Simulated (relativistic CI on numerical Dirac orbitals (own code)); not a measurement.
**Radial parameters of U⁹⁰⁺**

Method of calculation: Dirac-Coulomb-Breit CI, separate exchange-only KLI orbitals for each configuration, a model potential for QED, unscaled Slater integrals (own radial code, finite nucleus).

Slater integrals F^k, G^k are unscaled and averaged over j, outside the closed core (none); ζ comes from projecting the Hamiltonian with its Breit term on Σ l·s of the shell.

- 1s2s: G^0(1s,2s) = 744560 cm⁻¹; <r>(1s) = 0.01353, <r^2>(1s) = 0.0002569, <r>(2s) = 0.05386, <r^2>(2s) = 0.003494 (bohr units).
- 1s2p: G^1(1s,2p) = 940960, ζ(2p) = 2.3489e+07 cm⁻¹; <r>(1s) = 0.01353, <r^2>(1s) = 0.0002569, <r>(2p) = 0.04924, <r^2>(2p) = 0.00299 (bohr units).
- 1s3s: G^0(1s,3s) = 190330 cm⁻¹; <r>(1s) = 0.01352, <r^2>(1s) = 0.0002566, <r>(3s) = 0.1276, <r^2>(3s) = 0.01875 (bohr units).

Averages of the first 10 configurations, taken without configuration mixing, which lowers the lowest level and can move excited configurations by several eV; other configurations of the list can lie among them:

```json
{"Configuration": "1s²", "Parity": "even", "States": "1", "Average energy above the lowest level (eV)": "1"}
{"Configuration": "1s2s", "Parity": "even", "States": "4", "Average energy above the lowest level (eV)": "96087"}
{"Configuration": "1s2p", "Parity": "odd", "States": "12", "Average energy above the lowest level (eV)": "99108"}
{"Configuration": "1s3s", "Parity": "even", "States": "4", "Average energy above the lowest level (eV)": "115220"}
{"Configuration": "1s3p", "Parity": "odd", "States": "12", "Average energy above the lowest level (eV)": "116117"}
{"Configuration": "1s3d", "Parity": "even", "States": "20", "Average energy above the lowest level (eV)": "116755"}
{"Configuration": "1s4s", "Parity": "even", "States": "4", "Average energy above the lowest level (eV)": "121708"}
{"Configuration": "1s4p", "Parity": "odd", "States": "12", "Average energy above the lowest level (eV)": "122081"}
{"Configuration": "1s4d", "Parity": "even", "States": "20", "Average energy above the lowest level (eV)": "122349"}
{"Configuration": "1s4f", "Parity": "odd", "States": "28", "Average energy above the lowest level (eV)": "122444"}
```

Run time: a run of the calculation behind this took 2.3 s of wall time on one thread (processor not recorded).
